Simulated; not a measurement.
Species: C$_{2}$H$_{4}$Si$_{2}$ (charge 0, multiplicity 1), formula C$_{2}$H$_{4}$Si$_{2}$.

### Question
How many basis functions does the program with frozen-core CCSD(T)/cc-pVTZ // PBE0-D4/def2-TZVP use, how many core orbitals are frozen, and how many electrons are correlated?

### Answer
184 basis functions and 12 frozen orbitals, which leaves 20 correlated electrons. Core time is of the order of minutes.
